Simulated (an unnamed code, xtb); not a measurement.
Final energies of B(Me)3 (drawn as CB(C)C), multiplicity 1 in kcal/mol relative to the start "bond C2-H4 stretched by 0.5 A", each level at its own relaxed geometry (xtb for GFN2-xTB, else the unnamed code in def2-TZVP; the unnamed code runs restricted). A few starts can't show that the lowest structure is among them.

The structure taken as zero, at PBE0/def2-TZVP:

```xyz
13

B     -0.0003     0.0094     0.0116
C      1.5142    -0.1175    -0.3785
H      1.9372    -1.0969    -0.1350
H      2.0621     0.5980     0.2531
H      1.7487     0.1306    -1.4162
C     -0.5348    -0.6742     1.3189
H     -1.1315    -1.5447     1.0084
H     -1.2299    -0.0356     1.8729
H      0.2373    -1.0413     1.9988
C     -0.9790     0.8038    -0.9243
H     -1.9677     1.0045    -0.5063
H     -1.1192     0.2160    -1.8425
H     -0.5372     1.7480    -1.2615
```
Charge 0, spin multiplicity 1.

```
start                              ends at PBE0 as  GFN2-xTB   PBE  PBE0
---------------------------------  ---------------  --------  ----  ----
bond C2-H4 stretched by 0.5 A      same bonds (C1)       0.0   0.0   0.0
positions of B1 and C10 exchanged      BC(C)C (Cs)       0.6  28.8   [?]
```

Question: Estimate the withheld PBE0 energies.

Answer: 
- positions of B1 and C10 exchanged, PBE0: 28.5
